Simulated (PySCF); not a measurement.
PySCF was given this input:
```python
from pyscf import gto, scf, dft

mol = gto.M(
    atom='''
P     0.013670   -0.024220   -0.078541
H     0.038722   -0.050622    1.337174
''',
    basis='def2-tzvp',
    charge=0,
    spin=2,
    verbose=4,
)

mf = dft.UKS(mol)
mf.xc = 'pbe0'
mf.kernel()
g = mf.nuc_grad_method()
grad = g.kernel()
```

**Question.** What Mulliken (on the basis functions themselves) charges in atom order does PBE0/def2-TZVP, gradient in PySCF give?

**Answer.** P1 -0.08, H2 0.08

**Question.** Estimate the dipole moment that PBE0/def2-TZVP, gradient returns for this input.

**Answer.** 0.52 D

**Question.** What is the computed number of basis functions (PBE0/def2-TZVP, gradient)?

**Answer.** 43

**Question.** What is the computed HOMO energy (PBE0/def2-TZVP, gradient)?

**Answer.** -7.37 eV

These values belong to the state on which the SCF converged, which isn't shown to be the lowest.
